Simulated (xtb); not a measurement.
xtb input (GFN2-xTB):

```bash
xtb mol.xyz --gfn 2 --ohess tight --chrg -1 --uhf 1
```
mol.xyz:
```
2

Cs    -0.60840708    -0.53552669    -0.81485271
F      0.66145114     0.49603611     0.80746270
```

End of the output:

```
           -------------------------------------------------
          | TOTAL ENERGY               -5.080229378251 Eh   |
          | TOTAL ENTHALPY             -5.075965645198 Eh   |
          | TOTAL FREE ENERGY          -5.105736578717 Eh   |
          | GRADIENT NORM               0.000001769311 Eh/α |
          | HOMO-LUMO GAP               1.903887020699 eV   |
           -------------------------------------------------

------------------------------------------------------------------------
------------------------------------------------------------------------
 total:
 SCF:
Note: The following floating-point exceptions are signalling: IEEE_UNDERFLOW_FLAG IEEE_DENORMAL
normal termination of xtb
 ANC optimizer:
 analytical hessian:
```
